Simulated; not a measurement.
Reaction (formal exchange of groups at a B–Al bond): `[CH3][Al]([CH3])[BH][SiH3]` + `[F][ZnH]` → `[F][Zn][BH][SiH3]` + `[CH3][AlH][CH3]`

Calculated with an electronic-structure code (gas phase, PBE0-D4/def2-TZVP geometries, no zero-point term in ΔE). CBS: MP2 limit from def2 TZ/QZ plus the TZ coupled-cluster correction, frozen cores. Functionals use def2-TZVPP. Scalar relativity is left out up to krypton. Each species was taken in one conformer, which may not be the lowest.

Question: Is it downhill or uphill in electronic energy at CCSD(T)/CBS, and by how much? (Best estimate.)

Answer: the program gave: Downhill: ΔE = -15.5 kJ/mol.

Question: What do these levels give: r2SCAN-D4, B2PLYP, HF/def2-TZVPP, SCS-MP2/def2-TZVPP, CCSD/def2-TZVPP, HF/CBS(def2)? (An estimate is asked.)

Answer: Computed: r2SCAN-D4 -13.3, B2PLYP -18.0, HF/def2-TZVPP -14.1, SCS-MP2/def2-TZVPP -16.5, CCSD/def2-TZVPP -12.1, HF/CBS(def2) -14.4 kJ/mol.

Largest T1 diagnostic among the species: 0.018.

The D4 term adds +3.8 kJ/mol with B3LYP and +2.6 kJ/mol with PBE0; it sums over pairs of atoms, weighted by their polarisabilities, and B3LYP, whose exchange is more repulsive, gets the larger term.

B3LYP here is the variant with VWN-RPA as its local correlation; programs differ in this.

Wall-clock times of runs on species here (3 to 15 atoms): PBE0-D4/def2-TZVPP single point (4 runs), 0.81 to 4.1 s each; CCSD(T)/def2-TZVPP single point (2 runs), 42 s to 3.8 min each. They ran on 2 to 4 threads of various AMD EPYC and Arm Neoverse processors (where recorded). Some hosts were shared, and the program was a development build.
